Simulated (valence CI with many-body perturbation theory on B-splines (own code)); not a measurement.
# Bh LIX: calculated level list

Level of theory: valence CI with perturbative core correlation (CI+MBPT): three valence electrons over a frozen Dirac-Fock core [Kr] 4d10, radial functions for each j: 7 s, 7 p, 7 d, 7 f, 4 g, 2 h, with the one-electron correlation potential Σ1, the two-electron term Σ2, the three-electron term Σ3, Breit, model QED; selected CI, second order for the rest, scaled by the run's own slope (own B-spline code, finite nucleus).

No measured spectrum was set against this ion. As an estimate, large intervals hold to a few tenths of a per cent, small ones and those within an open d or f shell to about a per cent. The list stops below the first excitations out of the core. The start configuration was taken from a lighter ion of the sequence.

Levels 1 to 41 of 41, with energies above the lowest level, (4f5/2^3) J=9/2. "Leading %" is the weight of the configuration and term that name the level; weights of strongly mixed levels are sums over their largest components and can fall short. In the jj column 3d3/2^4 stands for four electrons in 3d with j = 3/2.

```
No.  Configuration  Term     J  E (cm⁻¹)  Leading %             Leading jj  Second component      g
  1            4f3   4I°   9/2         0         56         4f5/2^3 (99 %)      35 % 4f3 2H°  0.818
  2            4f3   2D°   3/2     76065         45         4f5/2^3 (99 %)      31 % 4f3 4F°  0.810
  3            4f3   2F°   5/2    126020         39         4f5/2^3 (98 %)      39 % 4f3 4G°  0.811
  4            4f3   4I°  11/2    262430         85   4f5/2^2 4f7/2 (99 %)      14 % 4f3 2H°  0.975
  5            4f3   2G°   9/2    300720         35   4f5/2^2 4f7/2 (98 %)      32 % 4f3 4I°  0.986
  6            4f3   2K°  13/2    329400         59   4f5/2^2 4f7/2 (97 %)      27 % 4f3 4I°  0.990
  7            4f3   4F°   5/2    330860         63   4f5/2^2 4f7/2 (99 %)      22 % 4f3 2D°  0.998
  8            4f3   4S°   3/2    333820         34   4f5/2^2 4f7/2 (99 %)      33 % 4f3 4F°  1.239
  9            4f3   2G°   7/2    334310         54  4f5/2^2 4f7/2 (100 %)      23 % 4f3 4G°  0.981
 10            4f3   2L°  15/2    363840         52   4f5/2^2 4f7/2 (98 %)      39 % 4f3 2K°  1.005
 11            4f3   4G°   7/2    370460         56   4f5/2^2 4f7/2 (98 %)      20 % 4f3 2F°  1.062
 12            4f3   4D°   5/2    390800         38   4f5/2^2 4f7/2 (99 %)      30 % 4f3 2D°  1.075
 13            4f3   4D°   1/2    391150         66  4f5/2^2 4f7/2 (100 %)      34 % 4f3 2P°  0.216
 14            4f3   4D°   3/2    392060         42   4f5/2^2 4f7/2 (98 %)      37 % 4f3 2D°  1.033
 15            4f3   2I°  11/2    394120         45   4f5/2^2 4f7/2 (99 %)      42 % 4f3 2H°  1.028
 16            4f3   2H°   9/2    424790         39   4f5/2^2 4f7/2 (94 %)      31 % 4f3 2G°  1.051
 17            4f3   2F°   7/2    541930         39   4f5/2^2 4f7/2 (88 %)      37 % 4f3 4D°  1.191
 18            4f3   4I°  13/2    554150         72   4f5/2 4f7/2^2 (98 %)      25 % 4f3 2K°  1.054
 19            4f3   2H°   9/2    594560         41   4f5/2 4f7/2^2 (99 %)      35 % 4f3 4F°  1.066
 20            4f3   4I°  15/2    604540         47   4f5/2 4f7/2^2 (94 %)      39 % 4f3 2L°  1.071
 21            4f3   2H°  11/2    606100         64   4f5/2 4f7/2^2 (98 %)      20 % 4f3 4G°  1.095
 22            4f3   4F°   7/2    608660         50   4f5/2 4f7/2^2 (98 %)      40 % 4f3 2G°  1.070
 23            4f3   4S°   3/2    619510         41   4f5/2 4f7/2^2 (99 %)      29 % 4f3 2D°  1.290
 24            4f3   2D°   5/2    642680         66   4f5/2 4f7/2^2 (99 %)      23 % 4f3 4F°  1.164
 25            4f3   4G°   9/2    643700         51   4f5/2 4f7/2^2 (97 %)      29 % 4f3 2H°  1.107
 26            4f3   2P°   1/2    662020         66  4f5/2 4f7/2^2 (100 %)      34 % 4f3 4D°  0.427
 27            4f3   2I°  11/2    663140         38   4f5/2 4f7/2^2 (98 %)      32 % 4f3 4G°  1.075
 28            4f3   2I°  13/2    667690         84  4f5/2 4f7/2^2 (100 %)      16 % 4f3 2K°  1.045
 29            4f3   2L°  17/2    676300        100  4f5/2 4f7/2^2 (100 %)                    1.049
 30            4f3   2D°   3/2    684170         45   4f5/2 4f7/2^2 (99 %)      41 % 4f3 4D°  0.996
 31            4f3   2F°   5/2    697300         47   4f5/2 4f7/2^2 (99 %)      29 % 4f3 4D°  0.966
 32            4f3   4D°   7/2    715240         40   4f5/2 4f7/2^2 (90 %)      31 % 4f3 2F°  1.195
 33            4f3   2G°   9/2    742950         71   4f5/2 4f7/2^2 (95 %)      23 % 4f3 2H°  1.058
 34            4f3   2F°   7/2    770470         45   4f5/2 4f7/2^2 (95 %)      44 % 4f3 2G°  1.038
 35            4f3   2F°   5/2    858850         63   4f5/2 4f7/2^2 (86 %)      28 % 4f3 2D°  0.967
 36            4f3   2K°  15/2    864720         47         4f7/2^3 (96 %)      43 % 4f3 4I°  1.103
 37            4f3   2G°   9/2    900400         50         4f7/2^3 (98 %)      27 % 4f3 4F°  1.120
 38            4f3   2H°  11/2    926710         50         4f7/2^3 (98 %)      35 % 4f3 4G°  1.121
 39            4f3   2D°   3/2    931810         43         4f7/2^3 (99 %)      39 % 4f3 2P°  1.107
 40            4f3   2F°   5/2   1018000         49         4f7/2^3 (86 %)      36 % 4f3 2D°  1.037
 41            4f3   2F°   7/2   1056200         61         4f7/2^3 (95 %)      20 % 4f3 2G°  1.112
```

The ionisation energy to 4f2 3H_4 of the next ion comes out as 3569 eV. All 41 levels together are meant to be complete up to 2495800 cm⁻¹.

Timing: the run behind this took 55 s (wall time) on one thread of Intel Xeon at 2.3 GHz. The host was shared with other jobs.
